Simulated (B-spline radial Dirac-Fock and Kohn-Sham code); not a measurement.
Characteristic X-ray lines: Bh⁸⁸⁺

System: the Bh⁸⁸⁺ ion, [Ar] 3d1 (predicted ground configuration).

The run's input, task.json:

```json
{"items": [{
  "Z": 107,
  "q": 88,
  "cfg": [[1, 0, 2], [2, 0, 2], [2, 1, 6], [3, 0, 2], [3, 1, 6], [3, 2, 1]],
  "A": 270,
  "rrms": 5.9733,
  "do": ["binding"]
}]}
```

Command: `python xray_run.py task.json out`

Level of theory: Dirac-Fock ΔSCF + Breit + QED; a radial atomic solver. A line energy is the difference of two single-hole energies; the list is a selection of electric-dipole transitions between resolved j subshells. Correlation and solid-state effects are left out.

```
 line  energy (eV)  wavelength (Å)
 K-M3     163692.6        0.075742
 K-M2     161436.8        0.076800
 K-L3     144692.6        0.085688
 K-L2     136289.3        0.090971
L1-M3      28369.7         0.43703
L1-M2      26113.9         0.47478
L2-M1      24749.4         0.50096
L3-M1      16346.1         0.75850
```

Values without a named source are computed, but for edge energies of neutral atoms, which are taken from tables.
